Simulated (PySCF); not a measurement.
Isomers of C7H12SSi, mass 156.043 u with the commonest isotopes. The calculation used PBE0/pcSseg-1 in PySCF (dipole) on a GFN2-xTB geometry, gas phase. One conformer each, none proved a minimum here; rigid rotors.

Task: Order these by dipole moment, largest first.
A. `[CH2:1]=[CH:2][C@@:3]1([C:4]([CH3:5])=[S:6])[SiH2:7][C@@H:8]1[CH3:9]` with C1–C2–C3–C4 134°, C2–C3–C4–C5 -3°
B. `[CH:1]#[C:2]/[C:3]([CH2:4][CH3:5])=[C:6](\[CH3:7])[S:8][SiH3:9]` with C2–C3–C4–C5 86°, C3–C6–S8–Si9 -137°
C. `[CH2:1]=[CH:2][C@@H:3]([CH2:4][SH:5])[C:6]1=[CH:7][SiH2:8][CH2:9]1` with C1–C2–C3–C4 123°, C2–C3–C4–S5 -176°, C3–C4–S5–H -60°, C2–C3–C6–C7 -73°
D. `[CH3:1][S:2][C:3]1=[CH:4][SiH2:5][C@H:6]2[CH2:7][C@@H:8]1[CH2:9]2` with C1–S2–C3–C4 2°
E. `[CH3:1][C:2]#[C:3][Si@@H:4]1[CH2:5][C@H:6]1[S:7][CH2:8][CH3:9]` with C5–C6–S7–C8 -88°, C6–S7–C8–C9 69°

Result: A (3.04 D), E (2.69 D), C (1.70 D), B (1.39 D), D (0.53 D).

Task: Order these by radius of gyration √(Σ m r²/M), largest first.
A. `[CH3:1][C:2]#[C:3][Si@@H:4]1[CH2:5][C@H:6]1[S:7][CH2:8][CH3:9]` with C5–C6–S7–C8 -88°, C6–S7–C8–C9 69°
B. `[CH2:1]=[CH:2][C@@H:3]([CH2:4][SH:5])[C:6]1=[CH:7][SiH2:8][CH2:9]1` with C1–C2–C3–C4 123°, C2–C3–C4–S5 -176°, C3–C4–S5–H -60°, C2–C3–C6–C7 -73°
C. `[CH2:1]=[CH:2][C@@:3]1([C:4]([CH3:5])=[S:6])[SiH2:7][C@@H:8]1[CH3:9]` with C1–C2–C3–C4 134°, C2–C3–C4–C5 -3°
D. `[CH:1]#[C:2]/[C:3]([CH2:4][CH3:5])=[C:6](\[CH3:7])[S:8][SiH3:9]` with C2–C3–C4–C5 86°, C3–C6–S8–Si9 -137°
E. `[CH3:1][S:2][C:3]1=[CH:4][SiH2:5][C@H:6]2[CH2:7][C@@H:8]1[CH2:9]2` with C1–S2–C3–C4 2°
F. `[CH:1]#[C:2][SiH2:3][CH2:4]/[C:5]([CH3:6])=[CH:7]/[S:8][CH3:9]` with C2–Si3–C4–C5 -61°, Si3–C4–C5–C6 -84°, C5–C7–S8–C9 -168°

Result: A (2.890 Å), F (2.555 Å), D (2.466 Å), B (2.423 Å), E (2.235 Å), C (2.142 Å).

Task: Order these by rotational constant B, largest first.
A. `[CH:1]#[C:2]/[C:3]([CH2:4][CH3:5])=[C:6](\[CH3:7])[S:8][SiH3:9]` with C2–C3–C4–C5 86°, C3–C6–S8–Si9 -137°
B. `[CH2:1]=[CH:2][C@@H:3]([CH2:4][SH:5])[C:6]1=[CH:7][SiH2:8][CH2:9]1` with C1–C2–C3–C4 123°, C2–C3–C4–S5 -176°, C3–C4–S5–H -60°, C2–C3–C6–C7 -73°
C. `[CH:1]#[C:2][SiH2:3][CH2:4]/[C:5]([CH3:6])=[CH:7]/[S:8][CH3:9]` with C2–Si3–C4–C5 -61°, Si3–C4–C5–C6 -84°, C5–C7–S8–C9 -168°
D. `[CH2:1]=[CH:2][C@@:3]1([C:4]([CH3:5])=[S:6])[SiH2:7][C@@H:8]1[CH3:9]` with C1–C2–C3–C4 134°, C2–C3–C4–C5 -3°
E. `[CH3:1][C:2]#[C:3][Si@@H:4]1[CH2:5][C@H:6]1[S:7][CH2:8][CH3:9]` with C5–C6–S7–C8 -88°, C6–S7–C8–C9 69°
F. `[CH3:1][S:2][C:3]1=[CH:4][SiH2:5][C@H:6]2[CH2:7][C@@H:8]1[CH2:9]2` with C1–S2–C3–C4 2°

Result: D (1090 MHz), B (884.4 MHz), F (844.0 MHz), A (705.4 MHz), C (670.8 MHz), E (418.0 MHz).

| SMILES | point group | Ia (u·Å²) | Ib (u·Å²) | Ic (u·Å²) | κ | μa (D) | μb (D) | μc (D) |
| --- | --- | --- | --- | --- | --- | --- | --- | --- |
| C#C/C(CC)=C(\C)S[SiH3] | C1 | 271.07 | 716.41 | 910.07 | -0.77 | 0.76 | 1.09 | 0.38 |
| C=C[C@@]1(C(C)=S)[SiH2][C@@H]1C | C1 | 365.84 | 463.51 | 602.83 | -0.07 | 2.93 | 0.30 | 0.75 |
| C=C[C@@H](CS)C1=C[SiH2]C1 | C1 | 402.08 | 571.44 | 858.38 | -0.12 | 0.75 | 1.47 | 0.40 |
| CSC1=C[SiH2][C@H]2C[C@@H]1C2 | near Cs | 223.78 | 598.80 | 736.12 | -0.80 | 0.37 | 0.37 | 0.06 |
| CC#C[Si@@H]1C[C@H]1SCC | C1 | 164.21 | 1209.09 | 1233.97 | -0.99 | 1.90 | 1.87 | 0.34 |
| C#C[SiH2]C/C(C)=C/SC | C1 | 317.43 | 753.40 | 967.09 | -0.72 | 0.14 | 0.63 | 1.23 |

Timing: 6 timed runs behind this (PBE0/pcSseg-1 NMR shielding; inputs of 21 atoms) took 58 s to 2 min of wall time each (median 98 s), on one thread of various Arm Neoverse and Intel Xeon processors. The hosts were shared with other jobs, which can slow a run.
